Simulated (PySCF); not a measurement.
H₃BF₃N, charge -1, doublet, at the geometry of the source list (a state made from the parent by changing its charge; the spin is typed, not shown lowest) (in this run its highest filled SCF level lies above zero, so its values depend strongly on the basis, on diffuse functions most of all); PBE0/6-31G, IEF-PCM(methanol) (PySCF).

PySCF was given this input:
```python
from pyscf import gto, scf, dft, solvent

mol = gto.Mole()
mol.atom = '''
    B    -0.10770000    0.52280000    0.66820000
    F     1.15150000    0.85440000    1.03820000
    F    -0.76680000   -0.22820000    1.57660000
    F    -0.82690000    1.55020000    0.17200000
    N     0.10820000   -0.52780000   -0.67490000
    H    -0.51920000   -0.22920000   -1.41760000
    H    -0.11600000   -1.47530000   -0.38240000
    H     1.07690000   -0.46690000   -0.98010000
'''
mol.basis = '6-31g'
mol.charge = -1
mol.spin = 1
mol.verbose = 4
mol.build()

mf = dft.UKS(mol)
mf.xc = 'pbe0'
mf = mf.PCM()
mf.with_solvent.method = 'IEF-PCM'
mf.with_solvent.eps = 32.613
mf.with_solvent.vdw_scale = 1.0
mf.kernel()
mf.analyze()
```

The log (banner, timings and long lists left out):

```
PySCF version 2.14.0

[INPUT] verbose = 4
[INPUT] num. atoms = 8
[INPUT] num. electrons = 43
[INPUT] charge = -1
[INPUT] spin (= nelec alpha-beta = 2S) = 1
[INPUT] symmetry False subgroup None
[INPUT] Mole.unit = angstrom
[INPUT] Symbol           X                Y                Z      unit          X                Y                Z       unit  Magmom
[...]
nuclear repulsion = 192.051020943759
number of shells = 31
number of NR pGTOs = 122
number of NR cGTOs = 51
basis = 6-31g
ecp = {}

******** <class 'pyscf.solvent._attach_solvent.PCMUKS'> ********
method = PCMUKS
initial guess = minao
damping factor = 0
level_shift factor = 0
DIIS = <class 'pyscf.scf.diis.CDIIS'>
diis_start_cycle = 1
diis_space = 8
diis_damp = 0
SCF conv_tol = 1e-09
SCF conv_tol_grad = None
SCF max_cycles = 50
direct_scf = True
direct_scf_tol = 1e-13
number electrons alpha = 22  beta = 21
XC library pyscf.dft.libxc version 7.1.2
    S. Lehtola, C. Steigemann, M. J. T. Oliveira, and M. A. L. Marques,  SoftwareX 7, 1–5 (2018)
XC functionals = pbe0
    C. Adamo and V. Barone,  J. Chem. Phys. 110, 6158 (1999)
    M. Ernzerhof and G. E. Scuseria,  J. Chem. Phys. 110, 5029 (1999)
radial grids:
    Treutler-Ahlrichs [JCP 102, 346 (1995); DOI:10.1063/1.469408] (M4) radial grids

becke partition: Becke, JCP 88, 2547 (1988); DOI:10.1063/1.454033
pruning grids: <function nwchem_prune>
grids dens level: 3
symmetrized grids: False
atomic radii adjust function: <function treutler_atomic_radii_adjust>
small_rho_cutoff = 0
******** <class 'pyscf.solvent.pcm.PCM'> (In testing) ********

WARN: PCM is an experimental feature. It is still in testing.
Features and APIs may be changed in the future.

lebedev_order = 29 (302 grids per sphere)
eps = 32.613
frozen = False
Set gradient conv threshold to 3.16228e-05
tot grids = 100160
PCM E_diel = -0.00141558018980225
Solvent Energy = -0.00141558018980225
init E= -381.130368035118

PCM E_diel = -0.0964675094118823
Solvent Energy = -0.0964675094118823
cycle= 1 E= -380.523313640709  delta_E= 0.607  |g|= 0.613  |ddm|= 5.21
PCM E_diel = -0.0892055467377971
Solvent Energy = -0.0892055467377971
cycle= 2 E= -380.480456882256  delta_E= 0.0429  |g|= 0.742  |ddm|= 1.41
PCM E_diel = -0.0910683224659323
Solvent Energy = -0.0910683224659323
cycle= 3 E= -380.649771373661  delta_E= -0.169  |g|= 0.0166  |ddm|= 0.501
PCM E_diel = -0.0909770134853353
Solvent Energy = -0.0909770134853353
cycle= 4 E= -380.649871152624  delta_E= -9.98e-05  |g|= 0.0146  |ddm|= 0.122
[...]
converged SCF energy = -380.649972378965  <S^2> = 0.75163384  2S+1 = 2.0016332
Total Energy =                        -380.649972378964549
[...]
spin_pop of  1 F 2pz       0.00117
spin_pop of  1 F 3px       0.00050
spin_pop of  1 F 3py      -0.00001
spin_pop of  1 F 3pz      -0.00001
spin_pop of  2 F 1s       -0.00000
spin_pop of  2 F 2s        0.00147
spin_pop of  2 F 3s        0.00000
spin_pop of  2 F 2px       0.00020
spin_pop of  2 F 2py      -0.00026
spin_pop of  2 F 2pz       0.00195
spin_pop of  2 F 3px       0.00007
spin_pop of  2 F 3py       0.00036
spin_pop of  2 F 3pz       0.00004
spin_pop of  3 F 1s       -0.00000
spin_pop of  3 F 2s        0.00148
spin_pop of  3 F 3s        0.00000
spin_pop of  3 F 2px       0.00005
spin_pop of  3 F 2py       0.00181
spin_pop of  3 F 2pz       0.00001
spin_pop of  3 F 3px       0.00014
spin_pop of  3 F 3py       0.00010
spin_pop of  3 F 3pz       0.00024
spin_pop of  4 N 1s        0.00000
spin_pop of  4 N 2s        0.21614
spin_pop of  4 N 3s        0.03054
spin_pop of  4 N 2px      -0.01816
spin_pop of  4 N 2py       0.00453
spin_pop of  4 N 2pz       0.02082
spin_pop of  4 N 3px       0.00021
spin_pop of  4 N 3py       0.00097
spin_pop of  4 N 3pz       0.00168
spin_pop of  5 H 1s        0.16711
spin_pop of  5 H 2s        0.06557
spin_pop of  6 H 1s        0.16441
spin_pop of  6 H 2s        0.06432
spin_pop of  7 H 1s        0.17480
spin_pop of  7 H 2s        0.06906
 ** Mulliken Spin Density (per atom)  **
spin density of  0 B =      0.02654
spin density of  1 F =      0.00379
spin density of  2 F =      0.00384
spin density of  3 F =      0.00384
spin density of  4 N =      0.25674
spin density of  5 H =      0.23268
spin density of  6 H =      0.22873
spin density of  7 H =      0.24386
 ** Mulliken pop alpha/beta on meta-lowdin orthogonal AOs **
 ** Mulliken pop       alpha | beta **
In total            22.00000 | 21.00000
 ** Mulliken atomic charges   ( Nelec_alpha | Nelec_beta ) **
charge of  0B =      0.49297  (     2.26678      2.24024 )
charge of  1F =     -0.36487  (     4.68433      4.68054 )
charge of  2F =     -0.36299  (     4.68342      4.67958 )
charge of  3F =     -0.36183  (     4.68283      4.67900 )
charge of  4N =     -0.49460  (     3.87567      3.61893 )
charge of  5H =      0.03267  (     0.60000      0.36732 )
charge of  6H =      0.03650  (     0.59611      0.36738 )
charge of  7H =      0.02213  (     0.61086      0.36700 )

WARN: System has nonzero charge -1; the dipole moment is origin-dependent.
Location of origin: [0. 0. 0.]

Dipole moment(X, Y, Z, Debye):  0.11410, -1.13853, -1.38985
```
